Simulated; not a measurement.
Reaction (redistribution): `[F][Al]([Br])[Br]` + `C[CH2][Zn][F]` → `C[CH2][Al]([F])[Br]` + `[F][Zn][Br]`

Calculated with an electronic-structure code (gas phase, PBE0-D4/def2-TZVP geometries, no zero-point term in ΔE). CCSD(T)/CBS adds triple-zeta CCSD(T) − MP2 to the extrapolated MP2 energy (def2 sets, frozen cores). Functionals use def2-TZVPP. B3LYP here is the variant with VWN-RPA as its local correlation; programs differ in this. For Br outer-core shells are correlated without core-valence functions, which leaves a few kJ/mol of doubt a bond. Scalar relativity is left out up to krypton. One conformer a species, not always the lowest.

| level | ΔE (kJ/mol) | difference from CCSD(T)/CBS |
| --- | --- | --- |
| r2SCAN-D4 | 5.9 | 9.2 |
| PBE0-D4 | -0.1 | 3.2 |
| B3LYP-D4 | 2.5 | 5.8 |
| r2SCAN0-D4 | -1.7 | 1.6 |
| BHLYP-D4 | -7.4 | -4.1 |
| PBE-QIDH | -0.9 | 2.4 |
| BLYP | 9.1 | 12.4 |
| r2SCANh | 3.2 | 6.5 |
| BHLYP | -7.7 | -4.4 |
| LC-ωPBE | 0.2 | 3.5 |
| HF/def2-SVP | -25.3 | -22.0 |
| CCSD/def2-SVP | -7.2 | -3.9 |
| HF/def2-TZVPP | -26.2 | -22.9 |
| SCS-MP2/def2-TZVPP | 5.9 | 9.2 |
| MP2/def2-QZVPP | 5.6 | 8.9 |
| MP2/CBS(def2) | 4.3 | 7.6 |
| CCSD(T)/CBS | -3.3 | 0 |

Largest T1 diagnostic among the species: 0.015.

Leaving LDA and LC-ωPBE aside and taking each functional with its dispersion term where it has one, the values, not all of them listed here, spread over 16.8 kJ/mol, from BHLYP-D4 to revPBE-D4. From PBE to PBE0 (25 % exact exchange), in def2-TZVPP and without D4, ΔE moves by −8.3 kJ/mol. In def2-TZVPP, CCSD(T) changes the Hartree–Fock value by +29.2 kJ/mol (the triples alone add +3.7 kJ/mol) and MP2 by +36.8 kJ/mol.

Wall-clock times of runs on species here (3 to 10 atoms): revPBE-D4/def2-TZVPP single point (4 runs), 0.9 to 2.3 s each; PBE0-D4/def2-TZVPP single point (4 runs), 1.3 to 3.2 s each; CCSD(T)/def2-SVP single point (2 runs), 3.4 to 8.5 s each; CCSD(T)/def2-TZVPP single point (2 runs), 31 s to 4 min each. They ran on 4 threads of various Arm Neoverse and Intel Xeon processors. The hosts were shared with other jobs. The program was a development build.
